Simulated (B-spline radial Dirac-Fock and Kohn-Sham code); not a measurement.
# Subshell cross sections of Rn⁵⁺, photon energy 3160 eV

System: the Rn⁵⁺ ion in the configuration [Xe] 4f14 5d10 6s2 6p1.

The run's input, task.json:

```json
{"items": [{
  "Z": 86,
  "q": 5,
  "cfg": [[1, 0, 2], [2, 0, 2], [2, 1, 6], [3, 0, 2], [3, 1, 6], [3, 2, 10], [4, 0, 2], [4, 1, 6], [4, 2, 10], [4, 3, 14], [5, 0, 2], [5, 1, 6], [5, 2, 10], [6, 0, 2], [6, 1, 1]],
  "A": 222,
  "rrms": 5.6915,
  "do": ["binding", "quiet", "photo"],
  "hv": [64.4, 79.0, 93.9, 100, 152.0, 400, 1000, 1486.9, 1610.0, 2984.4, 3160.0, 5414.7, 6000, 99200.0, 134000.0, 200000]
}]}
```

Run with: `python xray_run.py task.json out`

Method: independent-particle photoionisation in a Dirac-Hartree-Slater potential with a Latter tail, all multipoles, thresholds from Dirac-Fock ΔSCF. Computed with a B-spline atomic structure program. The asymmetry parameter β is from the dipole term alone. Kinetic energies are from the vacuum level. Open shells are spread statistically over j, without multiplet splitting.

```
  subshell  electrons  binding (eV)  kinetic (eV)  σ (kb)     β
M4 (3d3/2)          4        3081.3         78.69     217  0.36
M5 (3d5/2)          6        2953.3         206.7     304  0.54
   N1 (4s)          2        1164.9        1995.1    10.1  1.83
N2 (4p1/2)          2        1021.1        2138.9    12.6  1.63
N3 (4p3/2)          4         863.8        2296.2    30.1  1.61
N4 (4d3/2)          4         631.4        2528.6    33.9  1.34
N5 (4d5/2)          6         602.1        2557.9    47.2  1.35
N6 (4f5/2)          6         296.3        2863.7    17.3  1.06
N7 (4f7/2)          8         289.5        2870.5    21.6  1.04
   O1 (5s)          2         281.3        2878.7    2.63  1.85
O2 (5p1/2)          2         227.1        2932.9    2.93  1.71
O3 (5p3/2)          4         194.4        2965.6    6.49  1.69
O4 (5d3/2)          4         113.5        3046.5    5.28  1.41
O5 (5d5/2)          6         109.1        3050.9    7.24  1.40
   P1 (6s)          2         77.03        3083.0   0.551  1.85
P2 (6p1/2)       0.33         64.17        3095.8  0.0922  1.72
P3 (6p3/2)       0.67         58.54        3101.5   0.207  1.70
```

Branching ratios of the spin-orbit partners (statistical value in brackets): 3d 1.40 (1.50), 4p 2.39 (2.00), 4d 1.39 (1.50), 4f 1.25 (1.33), 5p 2.21 (2.00), 5d 1.37 (1.50), 6p 2.25 (2.00).
